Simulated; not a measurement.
All-electron atom: K in [Ar] 4p1 (not the ground configuration). All-electron calculation, scalar-relativistic Kohn-Sham, PBE, spin-polarised, spherical densities, finite nucleus; open shells are filled with parallel spins first; Fermi nuclear charge, rms radius 3.4349 fm. Program: a radial shooting solver on a logarithmic mesh with Libxc functionals.

Normalised radial functions P(r) = r R(r), r in bohr:

| r | 3s up | 3s down |
|---|---|---|
| 0.00406 | 0.0617 | 0.0618 |
| 0.006203 | 0.0901 | 0.0901 |
| 0.009555 | 0.1293 | 0.1293 |
| 0.01472 | 0.1786 | 0.1787 |
| 0.02267 | 0.2319 | 0.2319 |
| 0.03464 | 0.2699 | 0.2699 |
| 0.05336 | 0.2568 | 0.2569 |
| 0.08219 | 0.1390 | 0.1390 |
| 0.1256 | -0.1060 | -0.1060 |
| 0.1935 | -0.4016 | -0.4017 |
| 0.298 | -0.4786 | -0.4787 |
| 0.459 | -0.0714 | -0.0714 |
| 0.7014 | 0.6250 | 0.6252 |
| 1.08 | 0.9838 | 0.9840 |
| 1.664 | 0.6748 | 0.6749 |
| 2.543 | 0.2240 | 0.2234 |
| 3.917 | 0.0291 | 0.0291 |
| 6.033 | 0.0011 | 0.0011 |
| 9.294 | 0.0000 | 0.0000 |
| 14.2 | 0.0000 | 0.0000 |
| 21.87 | 0.0000 | 0.0000 |

3s up: eigenvalue -36.760 eV, 2 radial nodes at r = 0.107, 0.481 bohr, <r> = 1.27 bohr, 90 % of the charge inside 1.91 bohr. 3s down: eigenvalue -36.733 eV, 2 radial nodes at r = 0.107, 0.481 bohr, <r> = 1.27 bohr, 90 % of the charge inside 1.91 bohr.

The calculation behind this took 0.19 s of wall time on one thread (processor not recorded).
